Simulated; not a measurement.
Ge IV, configuration [Ar] 3d10 4s1 (the NIST ground configuration). Calculated with a radial shooting solver on a logarithmic mesh with Libxc functionals: scalar-relativistic Kohn-Sham, PBE, spin-unpolarised, spherical densities, point nucleus.

X-ray form factor f0, the Fourier transform of the density (f0(0) = 29):

sin(theta)/lambda (1/angstrom)  f0 (electrons)
0.05                                    28.732
0.1                                     27.970
0.15                                    26.818
0.2                                     25.406
0.25                                    23.853
0.3                                     22.247
0.4                                     19.092
0.5                                     16.219
0.6                                     13.754
0.8                                     10.159
1                                        8.046
1.25                                     6.622
1.5                                      5.768
2                                        4.431

The run behind this took 0.13 s on one thread (processor not recorded).
